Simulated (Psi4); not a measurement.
H2Al2F4O2, singlet, geometry from GFN2-xTB (such geometries of metal compounds can be far from the true shape), with bond 9-2 at 3.0 times its length; HF/STO-3G in Psi4.

Here is a job for Psi4.
```
memory 2 GB

molecule mol {
0 1
  Al    1.321330    0.151551   -0.004336
  Al   -1.321330   -0.151551    0.004336
  O    -0.139225    1.213896    0.001075
  H    -0.248175    2.163820    0.001916
  F     2.102528    0.239878    1.431257
  F     2.092924    0.241323   -1.445024
  O     0.139225   -1.213896   -0.001075
  H     0.248175   -2.163820   -0.001916
  F    -3.636111   -0.420867    4.326400
  F    -2.102528   -0.239878   -1.431257
}

set basis sto-3g
set reference rhf
set stability_analysis check
set scf_type pk

energy('scf')
print_variables()
```

The log (banner, timings and long lists left out):

```
   => Loading Basis Set <=

    Name: STO-3G
    Role: ORBITAL
    Keyword: BASIS

         ---------------------------------------------------------
                                   SCF
               by Justin Turney, Rob Parrish, Andy Simmonett
                          and Daniel G. A. Smith
                              RHF Reference
         ---------------------------------------------------------

  ==> Geometry <==

    Molecular point group: c1
    Full point group: C1

    Geometry (in Angstrom), charge = 0, multiplicity = 1:

       Center              X                  Y                   Z               Mass
    ------------   -----------------  -----------------  -----------------  -----------------
         AL           1.500140081360     0.172354880053    -0.338202911132    26.981538530000
         AL          -1.142519918640    -0.130747119947    -0.329530911132    26.981538530000
         O            0.039585081360     1.234699880053    -0.332791911132    15.994914619570
         H           -0.069364918640     2.184623880053    -0.331950911132     1.007825032230
         F            2.281338081360     0.260681880053     1.097390088868    18.998403162730
         F            2.271734081360     0.262126880053    -1.778890911132    18.998403162730
         O            0.318035081360    -1.193092119947    -0.334941911132    15.994914619570
         H            0.426985081360    -2.143016119947    -0.335782911132     1.007825032230
         F           -3.457300918640    -0.400063119947     3.992533088868    18.998403162730
         F           -1.923717918640    -0.219074119947    -1.765123911132    18.998403162730

  Running in c1 symmetry.

  Rotational constants: A =      0.04967  B =      0.02033  C =      0.01599 [cm^-1]
  Rotational constants: A =   1489.13358  B =    609.42460  C =    479.48221 [MHz]
  Nuclear repulsion =  533.345060827050588

  Charge       = 0
  Multiplicity = 1
  Electrons    = 80
  Nalpha       = 40
  Nbeta        = 40

  ==> Algorithm <==

  SCF Algorithm Type is PK.
  DIIS enabled.
  MOM disabled.
  Fractional occupation disabled.
  Guess Type is SAD.
  Energy threshold   = 1.00e-06
  Density threshold  = 1.00e-06
  Integral threshold = 1.00e-12

  ==> Primary Basis <==

  Basis Set: STO-3G
    Blend: STO-3G
    Number of shells: 30
    Number of basis functions: 50
    Number of Cartesian functions: 50
    Spherical Harmonics?: true
    Max angular momentum: 1

  ==> Integral Setup <==

  Using in-core PK algorithm.
   Calculation information:
      Number of atoms:                  10
      Number of AO shells:              30
      Number of primitives:             90
      Number of atomic orbitals:        50
      Number of basis functions:        50

      Integral cutoff                 1.00e-12
      Number of threads:                 1

  Performing in-core PK
  Using 1626900 doubles for integral storage.
  We computed 59673 shell quartets total.
  Whereas there are 108345 unique shell quartets.

  ==> DiskJK: Disk-Based J/K Matrices <==

    J tasked:                  Yes
    K tasked:                  Yes
    wK tasked:                  No
    Schwarz Cutoff:          1E-12

  Minimum eigenvalue in the overlap matrix is 3.5649721379E-01.
  Reciprocal condition number of the overlap matrix is 1.6526365528E-01.
    Using symmetric orthogonalization.

  ==> Pre-Iterations <==

  SCF Guess: Superposition of Atomic Densities via on-the-fly atomic UHF (no occupation information).

   -------------------------
    Irrep   Nso     Nmo
   -------------------------
     A         50      50
   -------------------------
    Total      50      50
   -------------------------

  ==> Iterations <==

                        Total Energy        Delta E     RMS |[F,P]|

   @RHF iter SAD: -1014.47549102895630   -1.01448e+03   0.00000e+00
   @RHF iter   1: -1018.64517898673330   -4.16969e+00   9.76206e-03 DIIS/ADIIS
   @RHF iter   2: -1018.36373989602873    2.81439e-01   6.11384e-03 DIIS/ADIIS
   @RHF iter   3: -1018.86065553924368   -4.96916e-01   3.22275e-03 DIIS/ADIIS
   @RHF iter   4: -1018.87647679879626   -1.58213e-02   1.76686e-03 DIIS/ADIIS
   @RHF iter   5: -1018.40055911938020    4.75918e-01   4.33195e-03 DIIS/ADIIS
   @RHF iter   6: -1018.41251182590827   -1.19527e-02   3.71229e-03 DIIS/ADIIS
   @RHF iter   7: -1018.87603682312306   -4.63525e-01   1.92068e-03 DIIS/ADIIS
   @RHF iter   8: -1018.87656210728107   -5.25284e-04   1.87466e-03 DIIS/ADIIS
   @RHF iter   9: -1018.87694948344529   -3.87376e-04   1.84990e-03 DIIS/ADIIS
   @RHF iter  10: -1018.87458122942485    2.36825e-03   2.11882e-03 DIIS/ADIIS
   @RHF iter  11: -1018.39398642699211    4.80595e-01   4.64636e-03 DIIS/ADIIS
   @RHF iter  12: -1004.96111435758633    1.34329e+01   1.43954e-02 DIIS/ADIIS
   @RHF iter  13: -1018.38355162213588   -1.34224e+01   5.08134e-03 DIIS/ADIIS
   @RHF iter  14: -1013.72062877379676    4.66292e+00   8.95223e-03 DIIS/ADIIS
   @RHF iter  15: -1013.72301296331955   -2.38419e-03   8.93988e-03 DIIS/ADIIS
   @RHF iter  16: -1013.71499302791312    8.01994e-03   9.04300e-03 DIIS/ADIIS
   @RHF iter  17: -1018.38733828503564   -4.67235e+00   4.91387e-03 DIIS/ADIIS
   @RHF iter  18: -1018.38358644017387    3.75184e-03   5.08505e-03 DIIS/ADIIS
   @RHF iter  19: -1018.38293086188935    6.55578e-04   5.09897e-03 DIIS/ADIIS
   @RHF iter  20: -1018.42635400739732   -4.34231e-02   2.83339e-03 DIIS/ADIIS
   @RHF iter  21: -1018.82736566131700   -4.01012e-01   4.98249e-03 DIIS/ADIIS
   @RHF iter  22: -1018.44350427393499    3.83861e-01   7.43253e-04 DIIS/ADIIS
   @RHF iter  23: -1018.82843939124780   -3.84935e-01   4.93759e-03 DIIS/ADIIS
   @RHF iter  24: -1018.83302064201825   -4.58125e-03   4.72654e-03 DIIS/ADIIS
   @RHF iter  25: -1018.82385021932282    9.17042e-03   5.13371e-03 DIIS/ADIIS
   @RHF iter  26: -1018.81788091983276    5.96930e-03   5.38676e-03 DIIS/ADIIS
   @RHF iter  27: -1018.83202367538274   -1.41428e-02   4.79699e-03 DIIS/ADIIS
[...]
   @RHF iter  44: -1018.40740375466339    4.62485e-01   4.01133e-03 DIIS/ADIIS
   @RHF iter  45: -1018.88592588052518   -4.78522e-01   1.38973e-03 DIIS/ADIIS
   @RHF iter  46: -1018.88713532610882   -1.20945e-03   1.48103e-03 DIIS/ADIIS
   @RHF iter  47: -1018.40477477178013    4.82361e-01   4.17654e-03 DIIS/ADIIS
   @RHF iter  48: -1018.41744129857375   -1.26665e-02   4.60559e-03 DIIS/ADIIS
   @RHF iter  49: -1018.39942523245725    1.80161e-02   4.52895e-03 DIIS/ADIIS
   @RHF iter  50: -1018.40053077779078   -1.10555e-03   4.58112e-03 DIIS/ADIIS
   @RHF iter  51: -1018.39938885937067    1.14192e-03   4.76769e-03 DIIS/ADIIS
   @RHF iter  52: -1018.40231064745058   -2.92179e-03   4.70572e-03 DIIS/ADIIS
   @RHF iter  53: -1018.40130985360486    1.00079e-03   4.71633e-03 DIIS/ADIIS
   @RHF iter  54: -1018.89397756896699   -4.92668e-01   1.97579e-03 DIIS/ADIIS
   @RHF iter  55: -1018.40602621004109    4.87951e-01   4.16290e-03 DIIS/ADIIS
   @RHF iter  56: -1018.40792164072423   -1.89543e-03   3.98007e-03 DIIS/ADIIS
   @RHF iter  57: -1018.87690287380474   -4.68981e-01   2.05045e-03 DIIS/ADIIS
   @RHF iter  58: -1018.40338493646402    4.73518e-01   4.19423e-03 DIIS/ADIIS
   @RHF iter  59: -1018.40331715699767    6.77795e-05   4.19730e-03 DIIS/ADIIS
   @RHF iter  60: -1018.40242706482070    8.90092e-04   4.24366e-03 DIIS/ADIIS
   @RHF iter  61: -1018.40220382895200    2.23236e-04   4.23637e-03 DIIS/ADIIS
   @RHF iter  62: -1018.40531492705827   -3.11110e-03   4.08659e-03 DIIS/ADIIS
   @RHF iter  63: -1018.42517343576242   -1.98585e-02   2.91655e-03 DIIS/ADIIS
   @RHF iter  64: -1018.85907369942481   -4.33900e-01   3.35998e-03 DIIS/ADIIS
   @RHF iter  65: -1018.43843515925391    4.20639e-01   1.72956e-03 DIIS/ADIIS
   @RHF iter  66: -1018.42721473316760    1.12204e-02   2.81372e-03 DIIS/ADIIS
   @RHF iter  67: -1018.43477237615730   -7.55764e-03   2.28752e-03 DIIS/ADIIS
   @RHF iter  68: -1018.83677514465307   -4.02003e-01   4.60408e-03 DIIS/ADIIS
   @RHF iter  69: -1018.44410804437825    3.92667e-01   5.41635e-04 DIIS/ADIIS
   @RHF iter  70: -1018.82260439352160   -3.78496e-01   5.22246e-03 DIIS/ADIIS
   @RHF iter  71: -1018.82514027837135   -2.53588e-03   5.10612e-03 DIIS/ADIIS
   @RHF iter  72: -1018.82677996073630   -1.63968e-03   5.03674e-03 DIIS/ADIIS
   @RHF iter  73: -1018.82639254622381    3.87415e-04   5.05406e-03 DIIS/ADIIS
   @RHF iter  74: -1018.82466455564918    1.72799e-03   5.12853e-03 DIIS/ADIIS
   @RHF iter  75: -1018.82732602177214   -2.66147e-03   5.00927e-03 DIIS/ADIIS
   @RHF iter  76: -1018.82754732534488   -2.21304e-04   5.00089e-03 DIIS/ADIIS
   @RHF iter  77: -1018.82617908116299    1.36824e-03   5.05965e-03 DIIS/ADIIS
   @RHF iter  78: -1018.84686499046916   -2.06859e-02   4.06180e-03 DIIS/ADIIS
   @RHF iter  79: -1018.84704514981706   -1.80159e-04   4.05599e-03 DIIS/ADIIS
   @RHF iter  80: -1018.38598778778419    4.61057e-01   5.00818e-03 DIIS/ADIIS
   @RHF iter  81: -1018.40636375243241   -2.03760e-02   4.03674e-03 DIIS/ADIIS
   @RHF iter  82: -1018.39671234636705    9.65141e-03   4.50219e-03 DIIS/ADIIS
   @RHF iter  83: -1018.40479040881064   -8.07806e-03   4.15861e-03 DIIS/ADIIS
   @RHF iter  84: -1018.40641064922636   -1.62024e-03   4.05950e-03 DIIS/ADIIS
   @RHF iter  85: -1018.40515124835952    1.25940e-03   4.11756e-03 DIIS/ADIIS
   @RHF iter  86: -1018.40423973705970    9.11511e-04   4.17437e-03 DIIS/ADIIS
   @RHF iter  87: -1018.40448612838406   -2.46391e-04   4.19708e-03 DIIS/ADIIS
   @RHF iter  88: -1018.85488592201921   -4.50400e-01   3.58587e-03 DIIS/ADIIS
   @RHF iter  89: -1018.85916464142042   -4.27872e-03   3.31366e-03 DIIS/ADIIS
   @RHF iter  90: -1018.40314242039153    4.56022e-01   4.22580e-03 DIIS/ADIIS
   @RHF iter  91: -1018.40158006508625    1.56236e-03   4.30463e-03 DIIS/ADIIS
   @RHF iter  92: -1018.41338650896864   -1.18064e-02   3.82933e-03 DIIS/ADIIS
   @RHF iter  93: -1018.41726920994370   -3.88270e-03   3.73163e-03 DIIS/ADIIS
   @RHF iter  94: -1018.41517406744754    2.09514e-03   3.73975e-03 DIIS/ADIIS
   @RHF iter  95: -1018.40941711969322    5.75695e-03   3.90398e-03 DIIS/ADIIS
   @RHF iter  96: -1018.40873012838688    6.86991e-04   3.94798e-03 DIIS/ADIIS
   @RHF iter  97: -1018.88131176759418   -4.72582e-01   1.40538e-03 DIIS/ADIIS
   @RHF iter  98: -1018.39905578175183    4.82256e-01   4.48995e-03 DIIS/ADIIS
   @RHF iter  99: -1013.69163916394177    4.70742e+00   9.47103e-03 DIIS/ADIIS
   @RHF iter 100: -1018.87672572647659   -5.18509e+00   1.92729e-03 DIIS/ADIIS

PsiException: Could not converge SCF iterations in 100 iterations.

  Failed to converge.

Traceback (most recent call last):
  File "psi4", line 375, in <module>
  File "<string>", line 33, in <module>
  File "site-packages/psi4/driver/driver.py", line 533, in energy
  File "site-packages/psi4/driver/procrouting/proc.py", line 2760, in run_scf
  File "site-packages/psi4/driver/procrouting/proc.py", line 2047, in scf_helper
  File "site-packages/psi4/driver/procrouting/scf_proc/scf_iterator.py", line 93, in scf_compute_energy
  File "site-packages/psi4/driver/procrouting/scf_proc/scf_iterator.py", line 86, in scf_compute_energy
  File "site-packages/psi4/driver/procrouting/scf_proc/scf_iterator.py", line 609, in scf_iterate

psi4.driver.p4util.exceptions.SCFConvergenceError: Could not converge SCF iterations in 100 iterations.

Printing out the relevant lines from the Psithon --> Python processed input file:
    core.IO.set_default_namespace("mol")
    core.set_global_option("BASIS", "sto-3g")
    core.set_global_option("REFERENCE", "rhf")
    core.set_global_option("STABILITY_ANALYSIS", "check")
    core.set_global_option("SCF_TYPE", "pk")
--> energy('scf')
    print_variables()

!-------------------------------------------------------!
!                                                       !
!  Could not converge SCF iterations in 100 iterations. !
!                                                       !
!-------------------------------------------------------!
```

Convergence was not reached.
